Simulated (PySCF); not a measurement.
A side-by-side comparison of computed properties.

First species: Cu(py)(CF3), C₆H₅CuF₃N (singlet state).
Bonds: Cu1–N2, Cu1–C13, N2–C3, N2–C7, C3–C4, C4–C5, C5–C6, C6–C7, C13–F14, C13–F15, C13–F16. Hydrogens: H8 on C3; H9 on C4; H10 on C5; H11 on C6; H12 on C7.

Second species: C₂H₈GeOSi.
SMILES: `O=C[SiH2][CH2][GeH3]`

Levels: CAM-B3LYP/def2-SVPD for HOMO energy, LUMO energy, HOMO–LUMO gap and static isotropic polarisability; TDDFT CAM-B3LYP/def2-SVPD for lowest singlet excitation; TDA CAM-B3LYP/def2-SVPD for lowest triplet excitation (Tamm–Dancoff). Geometries: PBE0-D3(BJ)/def2-SVP. Each species is one conformer at its optimised geometry, gas phase, non-relativistic unless stated; the electronic structure was computed with PySCF and density fitting.

The conformers computed, where there is a choice (atom-mapped SMILES and torsion angles):
- `[O:1]=[CH:2][SiH2:3][CH2:4][GeH3:5]`: O1–C2–Si3–C4 16°, C2–Si3–C4–Ge5 -50°

Values for the first species:

| Property | Result |
| --- | --- |
| HOMO energy | -7.66 eV |
| LUMO energy | -1.32 eV |
| HOMO–LUMO gap | 6.34 eV |
| Lowest singlet excitation | 3.77 eV |
| Lowest triplet excitation (Tamm–Dancoff) | 3.68 eV |
| Static isotropic polarisability | 100.4 au |

(1) Estimate the same properties for the second species, and the change in each.

Results:

(1) 
| property | first | second | second less first |
| --- | --- | --- | --- |
| HOMO energy | -7.66 eV | -8.54 eV | -0.88 eV |
| LUMO energy | -1.32 eV | -0.48 eV | +0.84 eV |
| HOMO–LUMO gap | 6.34 eV | 8.06 eV | +1.72 eV |
| lowest singlet excitation | 3.77 eV | 3.26 eV | -0.51 eV |
| lowest triplet excitation (Tamm–Dancoff) | 3.68 eV | 2.58 eV | -1.10 eV |
| static isotropic polarisability | 100.4 au | 85.6 au | -14.8 au |

On the first: The 15 singlets span 3.77 to 6.08 eV, and their oscillator strengths add up to 0.47. S1 lies 2.57 eV below the HOMO–LUMO gap; its leading configuration is HOMO→LUMO, weight 0.91.

On the second: In wavenumbers S1 is 26300 cm⁻¹ (1 eV = 8065.54 cm⁻¹). The polarisability is 12.69 Å³ as a volume (1 au = 0.148185 Å³), or 1.16 au for each of the 74 electrons. Relativistic effects, spin–orbit coupling among them, are left out although an element past zinc is present.

Of two timed runs behind this (TDDFT CAM-B3LYP/def2-SVPD; inputs of 13 to 16 atoms), the shorter needed 73 s of wall time and the longer 83 s, on 1 to 2 threads of AMD EPYC 9R45 or Arm Neoverse V2. The hosts were shared with other jobs, which can slow a run.
